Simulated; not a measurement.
Lu II, 70 electrons, occupied as [Xe] 4f14 6s1 5f1 (not the ground configuration).

Calculated with a radial shooting solver on a logarithmic mesh with Libxc functionals: Dirac Kohn-Sham, LDA (Slater exchange, Perdew-Wang correlation), spin-unpolarised, spherical densities, point nucleus; open shells fill j = l - 1/2 first.

Energy parts (eV):
total: -396514.45
kinetic: 441986.79
electron-nucleus: -985459.66
Hartree: 154925.78
exchange-correlation: -7967.37

Orbitals (lengths in bohr, moments of r in powers of bohr; <r^-3> diverges for s and p1/2; r(90%) holds 90 % of the orbital's charge):
orbital  occ.  eigenvalue (eV)      <r^2>   <r^-3>  r(90%)       <r^4>  small-component weight
1s1/2       2        -63123.27  0.0005126        -  0.0351   7.085e-07                7.11e-02
2s1/2       2        -10750.90   0.007868        -   0.127   0.0001078                1.60e-02
2p1/2       2        -10264.76   0.005645        -   0.112  0.00006540                1.61e-02
2p3/2       4        -9148.392   0.006854    14140   0.122  0.00009211                1.46e-02
3s1/2       2        -2446.171    0.05168        -   0.312    0.004038                5.21e-03
3p1/2       2        -2230.804    0.04759        -   0.304    0.003589                5.15e-03
3p3/2       4        -1992.757    0.05431     3140   0.324    0.004629                4.74e-03
3d3/2       4        -1626.165    0.04239    539.5   0.296    0.003192                4.63e-03
3d5/2       6        -1574.149    0.04424    465.3   0.302    0.003451                4.52e-03
4s1/2       2        -497.1847     0.2585        -   0.688     0.09741                1.70e-03
4p1/2       2        -409.5414     0.2683        -   0.707      0.1080                1.61e-03
4p3/2       4        -355.1691     0.3058    716.5   0.755      0.1403                1.45e-03
4d3/2       4        -210.8751     0.3404    106.3   0.815      0.1895                1.26e-03
4d5/2       6        -200.9512     0.3551    89.82   0.832      0.2064                1.22e-03
4f5/2       6         -24.2508     0.6661    14.36    1.22       1.275                7.78e-04
4f7/2       8         -22.7211     0.6978    13.65    1.25       1.427                7.58e-04
5s1/2       2         -74.7422      1.536        -    1.69       3.517                3.50e-04
5p1/2       2         -50.3048      1.934        -    1.92       5.824                2.79e-04
5p3/2       4         -43.2273      2.270    91.30    2.08       8.053                2.39e-04
5f5/2       1          -2.5307      72.63  0.02671    11.8        8071                5.57e-06
5f7/2       0          -2.5281      72.84  0.02822    11.9        8110                5.65e-06
6s1/2       1         -14.2818      10.68        -    4.45       169.3                5.48e-05

The highest occupied level is 5f5/2 at -2.531 eV. The density falls to 0.001 e/bohr^3 at r = 4.30 bohr.

Timing: the calculation behind this took 0.21 s on one thread (processor not recorded).
